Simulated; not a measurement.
The numbers below are computed, except where a source is named.
Species: the molybdenum anion Mo0.5-. Configuration: [Kr] 4d(up 2.5, down 2.5) 5s(up 0.75, down 0.75) (fractional occupations, a model configuration).

Code: a radial shooting solver on a logarithmic mesh with Libxc functionals. Model: scalar-relativistic Kohn-Sham, SCAN, spin-polarised, spherical densities, finite nucleus; meta-GGA in the generalised Kohn-Sham scheme; Fermi nuclear charge, rms radius 4.4091 fm.

Energy parts (Ry):
| part | energy |
|---|---|
| total | -8099.00713 |
| kinetic | 8350.83526 |
| electron-nucleus | -19525.70303 |
| Hartree | 3324.41926 |
| exchange-correlation | -248.55863 |

Orbitals (lengths in bohr, moments of r in powers of bohr; r(max) is where P^2 peaks; r(90%) holds 90 % of the orbital's charge):
| orbital | occ. | eigenvalue (Ry) | r(90%) | r(max) |
|---|---|---|---|---|
| 1s | 2 | -1459.912 | 0.0630 | 0.02287 |
| 2s | 2 | -207.0044 | 0.237 | 0.1294 |
| 2p | 6 | -184.8060 | 0.218 | 0.1036 |
| 3s | 2 | -35.48105 | 0.632 | 0.3830 |
| 3p | 6 | -28.13082 | 0.649 | 0.3770 |
| 3d | 10 | -16.23714 | 0.663 | 0.3234 |
| 4s | 2 | -4.67250 | 1.62 | 0.9917 |
| 4p | 6 | -2.71100 | 1.84 | 1.072 |
| 4d | 5 | -0.06444 | 3.51 | 1.371 |
| 5s | 1.5 | -0.13126 | 5.77 | 3.051 |

The highest occupied level is 4d at -0.877 eV. The density falls to 0.001 e/bohr^3 at r = 5.03 bohr. The electron density at the nucleus is 9.262e+04 e/bohr^3 (large components only).

The run behind this needed 0.27 s of wall time on one thread (processor not recorded).
